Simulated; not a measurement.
Steps of a relaxation of `BB(C)Cl` with RKS PBE-D4/def2-SVP.

```sh
$ dft run in.yaml --threads 2 --pin off --events-out ev --progress --plain --max-ram 4352MiB
```

```yaml
crystal:
  periodic: [false, false, false]
  atoms:
    - {symbol: B, position_ang: [-0.324000, 1.363200, -0.614100]}
    - {symbol: B, position_ang: [-0.300000, -0.239800, -0.431300]}
    - {symbol: C, position_ang: [0.460900, -0.858100, 0.785300]}
    - {symbol: Cl, position_ang: [-1.059900, -1.328700, -1.652600]}
    - {symbol: H, position_ang: [-0.958500, 1.861200, -1.558700]}
    - {symbol: H, position_ang: [0.160900, 2.137500, 0.148300]}
    - {symbol: H, position_ang: [0.462300, -1.965000, 0.768400]}
    - {symbol: H, position_ang: [1.596700, -0.532400, 0.746600]}
    - {symbol: H, position_ang: [0.050000, -0.484200, 1.791200]}
basis:
  gaussian: {orbitals: def2-SVP}
hamiltonian: {xc: pbe, dispersion: d4}
relax: {f_tol: 0.03, max_steps: 200}
```

Positions (Å) and forces (eV/Å) along the path, 14 of 16 steps:

```xyz
9
step=1 energy=-14978.3547 eV
B    -0.324    1.363   -0.614   -1.224    2.310   -1.460
B    -0.300   -0.240   -0.431    0.385   -2.379    0.321
C     0.461   -0.858    0.785    1.110   -0.112    0.510
Cl   -1.060   -1.329   -1.653    0.243    0.382    0.435
H    -0.959    1.861   -1.559    0.328   -0.015    0.322
H     0.161    2.138    0.148    0.412    0.361    0.431
H     0.462   -1.965    0.768   -0.014   -0.092    0.264
H     1.597   -0.532    0.747   -1.705   -0.227    0.108
H     0.050   -0.484    1.791    0.467   -0.229   -0.931
9
step=2 energy=-14978.6171 eV
B    -0.423    1.436   -0.628    0.445    0.624   -0.720
B    -0.224   -0.245   -0.431   -0.580   -0.908    0.356
C     0.479   -0.932    0.790    0.609    0.296    0.114
Cl   -1.028   -1.322   -1.615    0.173    0.160   -0.003
H    -0.989    1.944   -1.594   -0.115   -0.160    0.295
H     0.163    2.218    0.092   -0.093    0.099    0.235
H     0.461   -2.041    0.830   -0.045    0.134   -0.045
H     1.562   -0.592    0.783   -0.466   -0.165    0.058
H     0.088   -0.514    1.757    0.073   -0.081   -0.289
9
step=3 energy=-14978.6701 eV
B    -0.385    1.454   -0.663   -0.179    0.098    0.133
B    -0.278   -0.263   -0.394    0.158   -0.260   -0.287
C     0.479   -0.942    0.799   -0.086    0.165    0.105
Cl   -0.975   -1.327   -1.655    0.044    0.154    0.157
H    -1.024    1.954   -1.581    0.080   -0.121    0.074
H     0.156    2.243    0.100    0.054   -0.046   -0.074
H     0.439   -2.048    0.860   -0.016    0.073   -0.052
H     1.548   -0.617    0.756   -0.043   -0.029   -0.056
H     0.128   -0.502    1.761   -0.011   -0.035   -0.001
9
step=4 energy=-14978.7024 eV
B    -0.404    1.437   -0.631    0.244   -0.139    0.021
B    -0.248   -0.287   -0.425    0.021    0.555    0.206
C     0.451   -0.919    0.819   -0.188   -0.170   -0.135
Cl   -0.849   -1.308   -1.727   -0.020   -0.237   -0.248
H    -1.166    1.924   -1.443   -0.145    0.073    0.069
H     0.300    2.209    0.016   -0.080   -0.074   -0.138
H     0.383   -2.019    0.892   -0.013   -0.082    0.085
H     1.524   -0.643    0.727    0.109    0.071    0.073
H     0.098   -0.440    1.756    0.071    0.002    0.067
9
step=5 energy=-14978.7468 eV
B    -0.404    1.432   -0.624    0.243   -0.125   -0.078
B    -0.222   -0.290   -0.444   -0.017    0.855    0.323
C     0.425   -0.910    0.834   -0.181   -0.246   -0.205
Cl   -0.729   -1.301   -1.788    0.016   -0.287   -0.334
H    -1.308    1.910   -1.303    0.074    0.037    0.291
H     0.414    2.202   -0.093   -0.301   -0.205   -0.305
H     0.325   -2.007    0.914   -0.018   -0.101    0.130
H     1.508   -0.674    0.727    0.086    0.074    0.114
H     0.080   -0.408    1.760    0.099   -0.002    0.063
9
step=6 energy=-14978.8065 eV
B    -0.398    1.430   -0.629   -0.087    0.083   -0.167
B    -0.205   -0.281   -0.453   -0.031    0.651    0.073
C     0.400   -0.910    0.845   -0.112   -0.182   -0.184
Cl   -0.618   -1.301   -1.846    0.113   -0.032   -0.046
H    -1.431    1.914   -1.153    0.606   -0.154    0.483
H     0.507    2.203   -0.230   -0.529   -0.332   -0.389
H     0.278   -2.006    0.930   -0.026   -0.044    0.098
H     1.493   -0.698    0.749   -0.014    0.032    0.098
H     0.062   -0.398    1.769    0.079   -0.022    0.033
9
step=8 energy=-14978.9911 eV
B    -0.410    1.414   -0.646   -0.078    0.095   -0.005
B    -0.153   -0.240   -0.444   -0.060    0.299    0.039
C     0.363   -0.916    0.869    0.029   -0.193    0.009
Cl   -0.388   -1.216   -1.918    0.073   -0.012   -0.028
H    -1.527    1.905   -0.815    0.223   -0.117    0.109
H     0.525    2.214   -0.620   -0.138   -0.129   -0.137
H     0.158   -2.005    0.944    0.000    0.064   -0.006
H     1.474   -0.797    0.812   -0.067   -0.011    0.051
H     0.047   -0.405    1.801    0.019    0.004   -0.032
9
step=9 energy=-14979.0282 eV
B    -0.418    1.413   -0.639   -0.117    0.165   -0.111
B    -0.153   -0.221   -0.425    0.263    0.059    0.049
C     0.350   -0.927    0.879   -0.063   -0.001    0.023
Cl   -0.271   -1.163   -1.941   -0.053    0.017   -0.014
H    -1.541    1.903   -0.661    0.130   -0.035    0.032
H     0.512    2.197   -0.818   -0.135   -0.122   -0.009
H     0.110   -2.007    0.942    0.020    0.004    0.001
H     1.463   -0.833    0.839   -0.032   -0.047    0.002
H     0.037   -0.408    1.808   -0.013   -0.040    0.027
9
step=10 energy=-14979.0464 eV
B    -0.420    1.421   -0.659   -0.059    0.127   -0.015
B    -0.123   -0.190   -0.378    0.098    0.019    0.073
C     0.357   -0.942    0.907   -0.060   -0.079   -0.049
Cl   -0.273   -1.062   -1.939   -0.008   -0.033    0.021
H    -1.547    1.889   -0.664    0.020   -0.005   -0.003
H     0.485    2.192   -0.941   -0.027   -0.012   -0.032
H     0.106   -2.021    0.923    0.003   -0.014   -0.008
H     1.469   -0.869    0.880    0.034   -0.014    0.031
H     0.035   -0.465    1.854   -0.001    0.011   -0.018
9
step=11 energy=-14979.0427 eV rejected
B    -0.420    1.458   -0.648    0.237    0.004   -0.490
B    -0.073   -0.144   -0.319   -0.109    0.038    0.135
C     0.368   -0.972    0.933    0.008   -0.038   -0.056
Cl   -0.270   -0.972   -1.908    0.017    0.070    0.056
H    -1.564    1.882   -0.685    0.014    0.001    0.131
H     0.440    2.215   -1.113   -0.197   -0.164    0.244
H     0.089   -2.046    0.887    0.011    0.087   -0.020
H     1.484   -0.934    0.941    0.006   -0.004    0.034
H     0.034   -0.534    1.895    0.014    0.007   -0.034
9
step=12 energy=-14979.0530 eV
B    -0.420    1.438   -0.671   -0.020    0.046    0.004
B    -0.105   -0.163   -0.345    0.093    0.017    0.032
C     0.368   -0.953    0.918   -0.045   -0.044   -0.034
Cl   -0.281   -1.035   -1.907   -0.021    0.007   -0.033
H    -1.550    1.899   -0.664    0.002   -0.018    0.000
H     0.464    2.202   -1.028   -0.010   -0.020   -0.013
H     0.108   -2.030    0.877    0.008   -0.003    0.039
H     1.482   -0.892    0.929   -0.009    0.010    0.000
H     0.022   -0.512    1.874    0.002    0.004    0.005
9
step=14 energy=-14979.0553 eV
B    -0.416    1.444   -0.681    0.035    0.004    0.024
B    -0.080   -0.142   -0.314   -0.046   -0.036   -0.097
C     0.372   -0.968    0.930    0.005   -0.011    0.016
Cl   -0.289   -0.966   -1.911    0.014    0.043    0.073
H    -1.557    1.877   -0.671   -0.001   -0.009   -0.008
H     0.448    2.202   -1.092   -0.014   -0.005   -0.008
H     0.102   -2.042    0.879   -0.003    0.006   -0.009
H     1.485   -0.917    0.954    0.013    0.003    0.001
H     0.024   -0.534    1.888   -0.002    0.004    0.010
9
step=15 energy=-14979.0557 eV
B    -0.410    1.444   -0.680   -0.001    0.001    0.009
B    -0.083   -0.146   -0.318    0.012    0.012    0.030
C     0.372   -0.968    0.929   -0.005   -0.007   -0.011
Cl   -0.301   -0.968   -1.906   -0.002   -0.016   -0.021
H    -1.550    1.876   -0.665    0.000    0.003   -0.003
H     0.451    2.200   -1.097   -0.001    0.001   -0.004
H     0.114   -2.044    0.872    0.004    0.006    0.005
H     1.485   -0.902    0.962   -0.008    0.001   -0.002
H     0.011   -0.539    1.885    0.002   -0.001   -0.003
9
step=16 energy=-14979.0557 eV
B    -0.410    1.444   -0.679   -0.001    0.003   -0.002
B    -0.082   -0.145   -0.317    0.003   -0.004    0.001
C     0.371   -0.968    0.929    0.006    0.006   -0.002
Cl   -0.297   -0.968   -1.907   -0.002    0.001    0.002
H    -1.550    1.878   -0.662   -0.002   -0.001   -0.001
H     0.449    2.200   -1.100    0.002    0.000    0.002
H     0.113   -2.045    0.873   -0.001   -0.004   -0.001
H     1.484   -0.902    0.961   -0.005   -0.001    0.000
H     0.011   -0.540    1.886    0.000    0.000    0.001
```

Run time 23 s (2 threads of an Arm Neoverse V1 on a shared host); peak host memory 0.12 GiB.
